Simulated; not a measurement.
mer-FeBr3(NCMe)3 (C₆H₉Br₃FeN₃). Charge 0, multiplicity 2. Geometry PBE-D4/def2-SVP.

```xyz
22

Fe    0.8080   -0.2490   -0.0293
Br    0.2934   -1.3157    2.0876
Br    0.9015    0.9496   -2.1339
Br    3.0734   -0.9624   -0.0837
N    -1.0400    0.3294    0.0212
C    -2.1535    0.6727    0.0610
C    -3.5400    1.0947    0.1215
H    -4.0063    0.7455    1.0651
H    -4.1089    0.6746   -0.7322
H    -3.6095    2.2003    0.0788
N     1.3783    1.2736    0.8709
C     1.8047    2.2025    1.4328
C     2.3849    3.3361    2.1282
H     3.4792    3.1874    2.2362
H     1.9448    3.4417    3.1403
H     2.2135    4.2727    1.5602
N     0.3633   -1.8109   -0.9325
C     0.1554   -2.8081   -1.5007
C    -0.0502   -4.0586   -2.2073
H     0.9173   -4.5918   -2.3117
H    -0.4578   -3.8716   -3.2214
H    -0.7516   -4.7126   -1.6510
```

B3LYP takes the VWN-RPA correlation. Single mean-field runs in def2-TZVP are fitted with def2-universal-jkfit.

(1) Estimate the α-spin orbital energies around the gap (eV) with PBE-D4/def2-SVP, PBE-D4/def2-TZVP, r2SCAN-D4/def2-TZVP, B3LYP-D4/def2-TZVP, PBE0-D4/def2-TZVP.

Results:

(1) 
| orbital | PBE-D4/def2-SVP | PBE-D4/def2-TZVP | r2SCAN-D4/def2-TZVP | B3LYP-D4/def2-TZVP | PBE0-D4/def2-TZVP |
| --- | --- | --- | --- | --- | --- |
| HOMO−13 | -8.74 | -8.85 | -9.20 | -10.09 | -10.38 |
| HOMO−12 | -8.52 | -8.60 | -8.97 | -9.88 | -10.17 |
| HOMO−11 | -7.51 | -7.76 | -7.97 | -9.11 | -9.64 |
| HOMO−10 | -6.85 | -7.12 | -7.75 | -8.63 | -8.94 |
| HOMO−9 | -6.85 | -7.08 | -7.29 | -7.82 | -8.10 |
| HOMO−8 | -6.21 | -6.46 | -6.71 | -7.68 | -8.07 |
| HOMO−7 | -5.74 | -6.00 | -6.41 | -7.63 | -8.05 |
| HOMO−6 | -5.65 | -5.88 | -6.31 | -7.20 | -7.45 |
| HOMO−5 | -5.21 | -5.54 | -5.79 | -6.41 | -6.66 |
| HOMO−4 | -5.18 | -5.51 | -5.72 | -6.37 | -6.63 |
| HOMO−3 | -4.97 | -5.27 | -5.66 | -6.30 | -6.53 |
| HOMO−2 | -4.76 | -5.06 | -5.37 | -6.07 | -6.34 |
| HOMO−1 | -4.73 | -5.05 | -5.24 | -6.06 | -6.31 |
| HOMO | -4.54 | -4.84 | -5.23 | -5.76 | -5.97 |
| LUMO | -2.99 | -3.25 | -3.20 | -2.63 | -2.49 |
| LUMO+1 | -2.37 | -2.61 | -2.49 | -1.38 | -1.16 |
| LUMO+2 | -0.99 | -1.14 | -1.01 | -0.52 | -0.29 |
| LUMO+3 | -0.95 | -1.11 | -0.94 | -0.42 | -0.18 |
| LUMO+4 | -0.80 | -0.97 | -0.78 | -0.26 | -0.01 |
| LUMO+5 | -0.75 | -0.91 | -0.72 | -0.20 | 0.05 |
| β HOMO | -4.26 | -4.55 | -4.92 | -5.66 | -5.88 |
| β LUMO | -3.78 | -4.08 | -3.74 | -2.78 | -2.29 |

Wall time of the runs with 22 atoms in the input: PBE-D4/def2-TZVP single point, 4.2 s; PBE-D4/def2-SVP single point, 4.4 s; r2SCAN-D4/def2-TZVP single point, 7.5 s; B3LYP-D4/def2-TZVP single point, 8.5 s; PBE0-D4/def2-TZVP single point, 10 s. They ran on one NVIDIA H100 GPU, with 2 threads of AMD EPYC 7R13. Launch command: `dft run in.yaml --threads 2 --pin off --events-out ev --progress --plain --max-ram 22528MiB --backend cuda --devices 0, --max-vram 18GiB`. Each time covers all that its run computed. The hosts and some GPUs were shared with other jobs. The program was a development build.
